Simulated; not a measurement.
The same molecule with X = Cl, Br, I. PBE0-D4/def2-TZVP geometries, multiplicity 1.

Elements past krypton have def2 core potentials. Scalar relativity is left out up to krypton.

| X | molecule | mean X–C bond length / Å | zero-point energy (PBE0-D4/def2-TZVP) / kJ/mol | HOMO–LUMO gap (PBE0/def2-TZVPP) / eV | ideal-gas entropy at 298 K and 1 bar (rigid rotor, harmonic PBE0-D4/def2-TZVP) / J/(mol·K) |
| --- | --- | --- | --- | --- | --- |
| Br | `BrC1BC1` | 1.926 | 142.4 | 5.32 | 306 |
| I | `IC1BC1` | 2.127 | 142.0 | 5.21 | 313 |

Task: Give the row for X = Cl, `ClC1BC1`. (An estimate is asked.)

Result: The calculation gave: 
| X | molecule | mean X–C bond length / Å | zero-point energy (PBE0-D4/def2-TZVP) / kJ/mol | HOMO–LUMO gap (PBE0/def2-TZVPP) / eV | ideal-gas entropy at 298 K and 1 bar (rigid rotor, harmonic PBE0-D4/def2-TZVP) / J/(mol·K) |
| --- | --- | --- | --- | --- | --- |
| Cl | `ClC1BC1` | 1.763 | 143.5 | 5.43 | 293 |

From Cl to I the mean X–C bond length rises at each step, by 0.364 Å in all; the zero-point energy (PBE0-D4/def2-TZVP) falls at each step, by 1.5 kJ/mol in all; the HOMO–LUMO gap (PBE0/def2-TZVPP) falls at each step, by 0.22 eV in all; the ideal-gas entropy at 298 K and 1 bar (rigid rotor, harmonic PBE0-D4/def2-TZVP) rises at each step, by 20 J/(mol·K) in all. Bonds lengthen as the atom grows down the group.

Spin–orbit coupling is left out; it splits and shifts lone-pair levels of the heavy atoms by tenths of an eV.

Positive LUMOs are unbound, so they and the gaps depend on the basis.

Wall times of runs on species here (8 atoms): PBE0-D4/def2-TZVPP single point (3 runs), 1.4 to 3.3 s each; PBE0-D4/def2-TZVP relaxation (3 runs), 18 to 48 s each; PBE0-D4/def2-TZVP vibrational analysis (3 runs), 54 s to 2.2 min each. They ran on 2 threads of Arm Neoverse V2 or Intel Xeon 6975P-C. The hosts were shared with other jobs. The program was a development build.
